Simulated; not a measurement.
Values are calculated unless marked as measured or tabulated.
Ionisation of Sg, [Rn] 5f14 6d4 7s2, to Sg+, [Rn] 5f14 6d3 7s2, under several functionals. Scalar-relativistic Kohn-Sham, spin-polarised, spherical densities, point nucleus; open shells are filled with parallel spins first (spin-orbit coupling, left out, can overturn this in heavy ions); a radial shooting solver on a logarithmic mesh with Libxc functionals.

[
 {"functional": "exchange-only LDA", "E(Sg) (hartree)": "-40503.2576", "Exc (hartree)": "-584.5426", "IE (eV)": "7.538", "-e(HOMO) (eV)": "3.665", "<r> HOMO (bohr)": "2.356", "IE error (eV)": "-0.262"},
 {"functional": "AM05", "E(Sg) (hartree)": "-40516.1967", "Exc (hartree)": "-597.5940", "IE (eV)": "8.346", "-e(HOMO) (eV)": "4.371", "<r> HOMO (bohr)": "2.315", "IE error (eV)": "+0.546"},
 {"functional": "Wu-Cohen GGA", "E(Sg) (hartree)": "-40531.8953", "Exc (hartree)": "-612.9538", "IE (eV)": "8.350", "-e(HOMO) (eV)": "4.373", "<r> HOMO (bohr)": "2.323", "IE error (eV)": "+0.550"},
 {"functional": "revPBE", "E(Sg) (hartree)": "-40535.1561", "Exc (hartree)": "-616.2081", "IE (eV)": "8.287", "-e(HOMO) (eV)": "4.326", "<r> HOMO (bohr)": "2.324", "IE error (eV)": "+0.487"},
 {"functional": "RPBE", "E(Sg) (hartree)": "-40535.4577", "Exc (hartree)": "-616.5106", "IE (eV)": "8.291", "-e(HOMO) (eV)": "4.335", "<r> HOMO (bohr)": "2.325", "IE error (eV)": "+0.491"},
 {"functional": "HCTH/407", "E(Sg) (hartree)": "-40553.1246", "Exc (hartree)": "-634.9047", "IE (eV)": "8.689", "-e(HOMO) (eV)": "4.698", "<r> HOMO (bohr)": "2.286", "IE error (eV)": "+0.889"},
 {"functional": "BLYP", "E(Sg) (hartree)": "-40535.8787", "Exc (hartree)": "-616.8502", "IE (eV)": "8.044", "-e(HOMO) (eV)": "4.066", "<r> HOMO (bohr)": "2.334", "IE error (eV)": "+0.244"},
 {"functional": "PW91", "E(Sg) (hartree)": "-40537.1084", "Exc (hartree)": "-618.1171", "IE (eV)": "8.373", "-e(HOMO) (eV)": "4.403", "<r> HOMO (bohr)": "2.326", "IE error (eV)": "+0.573"},
 {"functional": "BP86", "E(Sg) (hartree)": "-40537.8684", "Exc (hartree)": "-618.8584", "IE (eV)": "8.425", "-e(HOMO) (eV)": "4.452", "<r> HOMO (bohr)": "2.325", "IE error (eV)": "+0.625"}
]

NIST Atomic Spectra Database: 7.8 eV (semi-empirical). Closest: BLYP. The Delta-SCF values span 1.15 eV, the total energies 49.87 hartree. The highest occupied level is 6d. Open shells are spherical and high-spin; term and fine-structure splittings are not resolved. Spin-orbit splitting is averaged out at the scalar-relativistic level.

Cost: 18 timed runs behind this needed 0.5 to 0.58 s of wall time each (median 0.55 s), on one thread (processor not recorded).
